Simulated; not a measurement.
Reactions of `[OH][In]([OH])[Br]`.

Gas-phase electronic energies from the program, PBE0-D4/def2-TZVP geometries. CBS: MP2 limit from def2 TZ/QZ plus the TZ coupled-cluster correction, frozen cores. This one scheme is used for every species. Double bonds are as drawn, so ΔE can hold a change between cis and trans. Functionals use def2-TZVPP. B3LYP here is the variant with VWN-RPA as its local correlation; programs differ in this. Elements past krypton have def2 core potentials. For Br, Ga, In, W outer-core shells are correlated without core-valence functions, which leaves a few kJ/mol of doubt a bond. Scalar relativity is left out up to krypton. Each species was taken in one conformer, which may not be the lowest.

```json
{"reaction": "`[OH][In]([OH])[Br]` + `[Cl][GaH][Br]` → `[OH][InH][OH]` + `[Cl][Ga]([Br])[Br]`", "CCSD/CBS(def2) (kcal/mol)": "2.2", "B3LYP-D4 (kcal/mol)": "1.2", "CCSD(T)/CBS(def2) (kcal/mol)": "2.1"}
{"reaction": "`[OH][In]([OH])[Br]` + `[SiH3]/C=C\\S` → `[OH][In]([OH])[SH]` + `[SiH3]/C=C/Br`", "CCSD/CBS(def2) (kcal/mol)": "11.5", "B3LYP-D4 (kcal/mol)": "12.0", "CCSD(T)/CBS(def2) (kcal/mol)": "11.5"}
{"reaction": "`[OH][In]([OH])[Br]` + `NC[SiH](O)Br` → `[OH][In]([Br])[Br]` + `NC[SiH](O)O`", "CCSD/CBS(def2) (kcal/mol)": "-26.9", "B3LYP-D4 (kcal/mol)": "-26.4", "CCSD(T)/CBS(def2) (kcal/mol)": "-25.9"}
{"reaction": "`[OH][In]([OH])[Br]` + `NC(F)(F)N[SiH3]` → `[NH2][In]([OH])[Br]` + `OC(F)(F)N[SiH3]`", "CCSD/CBS(def2) (kcal/mol)": "4.3", "B3LYP-D4 (kcal/mol)": "4.6", "CCSD(T)/CBS(def2) (kcal/mol)": "4.6"}
{"reaction": "`[OH][In]([OH])[Br]` + `[Cl][W]([Cl])([Cl])([Cl])([Cl])[Cl]` → `[OH][In]([Cl])[Br]` + `[OH][W]([Cl])([Cl])([Cl])([Cl])[Cl]`", "CCSD/CBS(def2) (kcal/mol)": "-23.9", "B3LYP-D4 (kcal/mol)": "-21.8", "CCSD(T)/CBS(def2) (kcal/mol)": "-21.6"}
{"reaction": "`[OH][In]([OH])[Br]` + `[O]=[W](=[O])([OH])[F]` → `[OH][In]([F])[Br]` + `[O]=[W](=[O])([OH])[OH]`", "CCSD/CBS(def2) (kcal/mol)": "-0.8", "B3LYP-D4 (kcal/mol)": "-0.8", "CCSD(T)/CBS(def2) (kcal/mol)": "-0.5"}
{"reaction": "`[OH][In]([OH])[Br]` + `N[SiH]([SiH3])Cl` → `[OH][In]([OH])[Cl]` + `N[SiH]([SiH3])Br`", "CCSD/CBS(def2) (kcal/mol)": "5.1", "B3LYP-D4 (kcal/mol)": "5.2", "CCSD(T)/CBS(def2) (kcal/mol)": "5.0"}
{"reaction": "`[OH][In]([OH])[Br]` + `[CH3][In]([SH])[SH]` → `[CH3][In]([OH])[Br]` + `[OH][In]([SH])[SH]`", "CCSD/CBS(def2) (kcal/mol)": "-3.5", "B3LYP-D4 (kcal/mol)": "-3.7", "CCSD(T)/CBS(def2) (kcal/mol)": "-3.5"}
{"reaction": "`[OH][In]([OH])[Br]` + `FBBr` → `[OH][In]([Br])[Br]` + `OBF`", "CCSD/CBS(def2) (kcal/mol)": "-41.8", "B3LYP-D4 (kcal/mol)": "-42.4", "CCSD(T)/CBS(def2) (kcal/mol)": "-40.8"}
{"reaction": "`[OH][In]([OH])[Br]` + `OB(F)F` → `[OH][In]([OH])[OH]` + `FB(F)Br`", "CCSD/CBS(def2) (kcal/mol)": "42.5", "B3LYP-D4 (kcal/mol)": "42.5", "CCSD(T)/CBS(def2) (kcal/mol)": "41.3"}
```

Largest T1 diagnostic: 0.024, for `[Cl][W]([Cl])([Cl])([Cl])([Cl])[Cl]`.

Wall times of runs on species here (4 to 12 atoms): PBE0-D4/def2-TZVPP single point (30 runs), 0.75 to 15 s each on 2 to 4 threads, plus one NVIDIA H100 GPU for 2 of the runs; B3LYP-D4/def2-TZVPP single point (30 runs), 1.1 to 19 s each on 2 to 4 threads, plus one NVIDIA H100 GPU for 2 of the runs; PBE0-D4/def2-TZVP relaxation (30 runs), 7 s to 1.9 min each on 2 to 4 threads, plus one NVIDIA H100 GPU for 7 of the runs; CCSD(T)/def2-TZVPP single point (30 runs), 3 s to 7.5 min each on 2 to 4 threads, plus one NVIDIA H100 GPU for 9 of the runs; PBE0-D4/def2-TZVP vibrational analysis (23 runs), 18 s to 4.6 min each on 2 to 4 threads, plus one NVIDIA H100 GPU for 5 of the runs. They ran on various AMD EPYC, Arm Neoverse and Intel Xeon processors (where recorded). Some hosts and some GPUs were shared, and the program was a development build.
